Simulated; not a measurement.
Results of a calculation; reference values are marked as such.
Exchange energies: the exact (Fock) value of the Kohn-Sham orbitals and density-functional approximations, as 100 (|E| - |E exact|)/|E exact|, negative where the magnitude is too small. Species: Og [Rn] 5f14 6d10 7s2 7p6; Eu [Xe] 4f7 6s2; B3+ [He]; Zn2+ [Ar] 3d10; Ir4+ [Xe] 4f14 5d5. Level of theory: non-relativistic Kohn-Sham, PBE, spin-polarised, spherical densities, point nucleus (a radial shooting solver on a logarithmic mesh with Libxc functionals). Every spin shell is full or empty, so the densities are truly spherical. Functionals are evaluated on that one density, not self-consistently.

functional             Og        Eu       B3+      Zn2+      Ir4+
exact (hartree)  -645.760  -230.294  -2.88981  -69.1549  -322.669
LDA                 -3.22     -4.20    -14.05     -5.77     -3.84
PBE                 -0.36     -0.24     -1.70     -0.18     -0.30
PBEsol              -1.57     -1.89     -6.04     -2.46     -1.79
RPBE                -0.28     -0.08     0.00     +0.13     -0.18
PW91                0.00     +0.17     -1.40     +0.25     +0.09
WC                  -0.56     -0.59     -3.71     -0.83     -0.59
AM05                -3.09     -3.94    -10.84     -5.21     -3.63
SOGGA               -1.57     -1.90     -6.26     -2.48     -1.80
B86b                -0.07     +0.15     -0.74     +0.33     +0.05
G96                 +0.45     +0.55     -0.11     +0.55     +0.51
TPSS                -0.54     -0.22     +0.19     +0.23     -0.38
revTPSS             -0.90     -0.79     +0.16     -0.51     -0.86
MS2                 -0.72     -0.50     +0.27     -0.16     -0.63
TASK                -1.61     -1.99     +0.20     -2.46     -1.81

Run times: 5 timed runs behind this needed 0.07 to 0.42 s of wall time each (median 0.29 s), on one thread (processor not recorded).
